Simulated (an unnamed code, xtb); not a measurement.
# Two structures of BrGeH3Si

Structure X is `[SiH3][Ge][Br]`, a singlet and structure Y is a singlet given by its coordinates. Both are isolated molecules in the gas phase, relaxed with PBE0-D3(BJ)/def2-SVP.

X (Å):

```xyz
6

Br   -2.1446   -0.5947    1.6835
Ge   -3.1673   -1.1084   -0.3742
Si   -2.9264    1.2351   -1.1581
H    -1.4758    1.6080   -1.1535
H    -3.4668    1.4463   -2.5405
H    -3.6622    2.1406   -0.2187
```

Y (Å):

```yaml
atoms:
  - { symbol: Br, position_ang: [-2.7849, -1.0104, -0.0538] }
  - { symbol: Ge, position_ang: [-1.1619, 1.2143, 0.0532] }
  - { symbol: Si, position_ang: [-3.4783, 1.1468, -0.6149] }
  - { symbol: H, position_ang: [-0.8220, 0.9244, -1.4799] }
  - { symbol: H, position_ang: [-4.0268, 1.0366, -2.0003] }
  - { symbol: H, position_ang: [-4.6102, 1.4299, 0.3177] }
```

Close contacts (Å): Br1–Ge2 2.76, Br1–Si3 2.33, Ge2–Si3 2.41, Ge2–H4 1.60, Si3–H5 1.49, Si3–H6 1.49.

Energies in hartree; the thermal terms are from PBE0-D3(BJ)/def2-SVP harmonic frequencies (ideal gas, rigid rotor, one conformer each, 298.15 K, 1 atm) and include the zero-point energy:

```
                                X            Y
E, CCSD(T)/def2-TZVP  −4939.168755  −4939.159673
   zero-point energy      0.024928      0.024926
        H(298 K) − E      0.031800      0.031157
        G(298 K) − E     −0.007143     −0.005816
```

Q: Work out ΔE, ΔE₀, ΔH and ΔG for X → Y in kcal/mol (1 Eh = 627.51 kcal/mol) and the equilibrium ratio [Y]/[X].

A: 1. ΔE = −4939.159673 − (−4939.168755) = +0.009082 Eh = +5.70 kcal/mol.
2. ΔE₀ = ΔE + ΔZPE = +0.009082 + (−0.000002) Eh = +5.70 kcal/mol.
3. ΔH = ΔE + (−0.000643) Eh = +5.30 kcal/mol.
4. ΔG = ΔE + (+0.001327) Eh = +6.53 kcal/mol, so ΔS = (ΔH − ΔG)/T = −17.3 J/(mol K).
5. kT = 0.9442 mEh, so K = [Y]/[X] = exp(−ΔG/kT) = exp(−11.02) ≈ 1.6 × 10^−5.

Structure X is favoured at this temperature. An error of 1 kcal/mol in ΔG would change K by a factor of 5.4. Mirror images and further conformers aren't counted.

Other levels gave ΔE = +5.9 (GFN2-xTB); +20.0 (HF/STO-3G, GFN2-xTB geometries); +7.8 (r2SCAN-D4/def2-SVP, GFN2-xTB geometries); +4.8 (PBE0-D3(BJ)/def2-SVP); +10.8 (HF/def2-TZVP); +4.2 (MP2/def2-TZVP) kcal/mol. The correlated steps freeze 23 core orbitals; the filled d shell of Br and Ge is correlated, in a basis made for valence electrons. Programs: unnamed code, xtb 6.7.1.

Wall times with 6 atoms in the input: unnamed code (10 runs), 0.38 to 68 s each. They ran on 2 threads of Intel Xeon Platinum 8259CL (Skylake/Cascade Lake). The hosts were shared with other jobs. The unnamed code was a development build.
